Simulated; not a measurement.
Ideal-gas functions of FH3OSiZn, SMILES `[F][Zn][O][SiH3]` at 800 K and 1 bar, from a frequency run at PBE0-D4/def2-TZVP.

Molar mass 131.5 g/mol, point group Cs (symmetry number 1), electronic degeneracy 1, moments of inertia 12.107, 361.074, 367.336 u Å². Harmonic wavenumbers (cm⁻¹, unscaled): 27, 69, 163, 171, 469, 704, 723, 731, 954, 959, 992, 1055, 2194, 2200, 2226.

Use S(trans) = R[1.5 ln M + 2.5 ln T − 1.1517]; rotational temperatures θ = 24.2544 K / I; S(rot) = R[ln(√π/σ · √(T³/θAθBθC)) + 1.5]; for each mode x = 1.438777 ν̃/T, S = R[x/(eˣ − 1) − ln(1 − e⁻ˣ)] and H = RT x/(eˣ − 1); 1 cm⁻¹ = 0.0119627 kJ/mol; R = 8.31446 J/(mol·K).

Question: By hand: the entropy, in J/(mol·K).

Answer: Translation 190.2. Rotation: θ = 2.0033, 0.0672, 0.066 K, giving 120.2. Vibration, mode by mode: 33.47, 25.67, 18.55, 18.15, 9.97, 6.89, 6.69, 6.61, 4.78, 4.74, 4.52, 4.13, 0.81, 0.80, 0.77, in all 146.6. Electronic 0.0. Sum 457.0 J/(mol·K).

Question: By hand: H − E and G − E in kJ/mol, counted from the electronic energy.

Answer: Zero-point energy ½ × 13637 × 0.0119627 = 81.6; thermal vibration 49.3; translation, rotation and pV give 4 RT = 26.6. H − E = 157.5 kJ/mol, and G − E = 157.5 − 800 × 457.0/1000 = -208.1 kJ/mol.

Vibration gives 32 % of the entropy, 59.1 J/(mol·K) of it from the modes under 150 cm⁻¹: soft modes count most, and the harmonic formula is weakest for them. The sum counts one conformer and one mirror image; others add a mixing term.

Wall times of runs on this molecule (7 atoms): PBE0-D4/def2-TZVP relaxation, 35 s; PBE0-D4/def2-TZVP vibrational analysis, 75 s. They ran on 4 threads (processor not recorded). The program was a development build.
